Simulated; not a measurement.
Trial structure: SnH4 (intended: SMILES [SnH4]), bond Sn1-H3 stretched by 0.5 A.

```xyz
5

Sn    -0.0130     0.0716     0.0757
H     -1.0942     1.1914    -0.4086
H      0.2624    -1.3578    -1.4841
H     -0.5755    -0.7009     1.4069
H      1.4204     0.7956     0.4101
```
Charge 0, spin multiplicity 1.

**Question.** Does this structure survive relaxation with frozen-core CCSD(T)/def2-TZVP with def2 ECPs, restricted, and what comes out?

**Answer.** After 5 energy evaluations the energy has fallen by 20.2 kcal/mol and the intended bonds are there. Against the start: Newly counted as bonds: Sn1–H3 (2.13 → 1.70 Å). The end point (Td): minimum.

Final geometry:
Bond lengths (Å): Sn1–H2 1.697, Sn1–H3 1.697, Sn1–H4 1.697, Sn1–H5 1.697; angles (°): H2–Sn1–H3 109.5, H2–Sn1–H4 109.5, H2–Sn1–H5 109.5, H3–Sn1–H4 109.5, H3–Sn1–H5 109.5, H4–Sn1–H5 109.5.

Frozen orbitals beyond the core potentials: 4. Bonds are judged by distance (1.2 times the sum of covalent radii, 1.32 for bridging hydrogen, 1.5 where pieces are held stiffly; atoms across a flat four-ring of two O, N, S or halogen bridges, and doubly bridged s-block atoms, are not joined).
